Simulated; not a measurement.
Input:

Input:
```yaml
crystal:
  periodic: [false, false, false]
  atoms:
    - {symbol: Pb, position_ang: [-0.00870056, 0.01049205, 0.68829151]}
    - {symbol: Cl, position_ang: [0.88299914, 1.00189484, -1.66475882]}
    - {symbol: Cl, position_ang: [-0.84103175, -1.05250355, -1.65523550]}
basis:
  gaussian:
    orbitals: def2-TZVPD
hamiltonian:
  xc: {name: PBE}
total_charge: -1
magnetization: {spin_polarized: true, initial_magnetization: 1}
```

**Question.** Predict the final energy.

**Answer.** -1113.08813 Eh (PBE/def2-TZVPD). The basis has 148 functions.
